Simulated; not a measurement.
GdCl3(py) in a box, plane waves

DFT PBE, scalar-relativistic, plane waves, PAW, molecule in a box. The geometry was relaxed with Gaussian bases (TPSS; Gd lcecp-1-SVP with ECP53, Cl def2-SVP, N def2-SVP, C def2-SVP, H def2-SVP).

```yaml
crystal:
  lattice:
    - [13.89, 0.0, 0.0]
    - [0.0, 14.72, 0.0]
    - [0.0, 0.0, 14.72]
  atoms:
    - { symbol: Gd, position: [0.59144204, 0.39123438, 0.60861141], spin: 7.0 }
    - { symbol: Cl, position: [0.67589489, 0.51778872, 0.69413927] }
    - { symbol: Cl, position: [0.45793521, 0.30874728, 0.69109851] }
    - { symbol: Cl, position: [0.67589489, 0.30570652, 0.48205707] }
    - { symbol: "N", position: [0.49142261, 0.48963111, 0.51021467] }
    - { symbol: C, position: [0.46205112, 0.57219361, 0.53977514] }
    - { symbol: C, position: [0.46205112, 0.46007133, 0.42765285] }
    - { symbol: C, position: [0.40180778, 0.627875, 0.48803397] }
    - { symbol: C, position: [0.40180778, 0.51181182, 0.37197147] }
    - { symbol: C, position: [0.37113463, 0.59717052, 0.40267595] }
    - { symbol: H, position: [0.4887905, 0.59347554, 0.6065428] }
    - { symbol: H, position: [0.4887905, 0.39330299, 0.40637024] }
    - { symbol: H, position: [0.37987761, 0.69413927, 0.51450272] }
    - { symbol: H, position: [0.37987761, 0.48534307, 0.30570652] }
    - { symbol: H, position: [0.32397408, 0.63931929, 0.36052649] }
basis:
  ecutwfc: 420
  ecutrho_ratio: 4
kpoints:
  mp_grid: { grid: [1, 1, 1] }
hamiltonian:
  xc: pbe
scf:
  occupations: { method: gaussian, width: 0.01 }
output:
  forces: true
  eigenvalues: true
  populations: true
  hubbard: { sites: [{ species: Gd, l: f }] }
magnetization:
  spin_polarized: true
```

Command:
```sh
dft run input.yaml --threads 4 --pin off --max-ram 8192MiB --backend cpu --events-out ev --progress --plain --runs-dir out
```
It took 17 s on 4 threads of Arm Neoverse V2 (shared host), peak memory 2.3 GiB.

Task: How does the SCF go?

Result: 
```
SCF iter   1: F=—  HF=-14303.262978 eV  |F-HF|=—  |Δ(HF+E_count)|=         —  Δρ=1.30e-2 (↑1.20e-2 ↓1.30e-2)
Mixer restart at iter 1: flushing history
preconditioner: auto → Resta (q_TF=auto, 1.454 Å⁻¹)  ε∞=1.2  [insulator: Δε(μ)=2.544 eV  Ē_g=10.822 eV  σ=0.010 eV  W_gap=1.00  n_
spin=Collinear: Resta preconditioning applied to the charge; magnetization (m = ρ↑ − ρ↓) channel mixes plain (no charge-response k
SCF iter   2: F=—  HF=-14298.435978 eV  |F-HF|=—  |Δ(HF+E_count)|=    4.83e0  Δρ=7.38e-3 (↑7.10e-3 ↓7.38e-3)
...
SCF iter   8: F=—  HF=-14297.033340 eV  |F-HF|=—  |Δ(HF+E_count)|=   3.57e-4  Δρ=4.50e-5 (↑3.06e-5 ↓4.50e-5)
SCF iter   9: F=—  HF=-14297.033388 eV  |F-HF|=—  |Δ(HF+E_count)|=   4.72e-5  Δρ=1.35e-5 (↑9.75e-6 ↓1.35e-5)
SCF iter  10: F=—  HF=-14297.033396 eV  |F-HF|=—  |Δ(HF+E_count)|=   8.00e-6  Δρ=4.62e-6 (↑4.62e-6 ↓3.89e-6)
SCF iter  11: F=—  HF=-14297.033396 eV  |F-HF|=—  |Δ(HF+E_count)|=   6.14e-7  Δρ=1.50e-6 (↑1.06e-6 ↓1.50e-6)
SCF iter  12: F=-14297.033396 eV  HF=-14297.033396 eV  |F-HF|=1.21e-9  |Δ(HF+E_count)|=   1.04e-7  Δρ=5.71e-7 (↑5.71e-7 ↓5.66e-7)
```

Task: Which levels lie next to the highest filled one (eV, counted from it)?

Result: Filled: -0.39, -0.38, -0.27, -0.25, -0.22, -0.22, -0.20, -0.19, -0.12, 0.00. Empty: 2.73, 2.75, 2.76, 2.77, 2.77, 2.86, 2.88, 3.45.

Task: How is the f shell of Gd1 filled?

Result: Natural occupations, full = 1; up: 1.00, 1.00, 1.00, 1.00, 1.00, 1.00, 1.00; down: 0.01, 0.01, 0.01, 0.02, 0.02, 0.02, 0.03; in all 7.12 e.

Task: What forces are left at this geometry, relaxed with Gaussian bases (eV/Å)?

Result: 
```
Gd  -0.09  0.03 -0.03
Cl  -0.11 -0.20 -0.12
Cl   0.23  0.12 -0.12
Cl  -0.11  0.12  0.20
N    0.00  0.01 -0.01
C   -0.09 -0.01 -0.17
C   -0.09  0.17  0.01
C    0.05 -0.13 -0.06
C    0.05  0.06  0.13
C    0.09 -0.09  0.09
H   -0.06 -0.05 -0.15
H   -0.06  0.15  0.05
H    0.04 -0.15 -0.07
H    0.04  0.07  0.15
H    0.10 -0.10  0.10
```

The open shells may stand above their lowest state.

The forces come from the other functional as well as from the basis.

No frequency check is given that shows the relaxed geometry to be a minimum. An lcecp potential fixes the number of 4f electrons, so in runs with it no electron can move into or out of that shell.
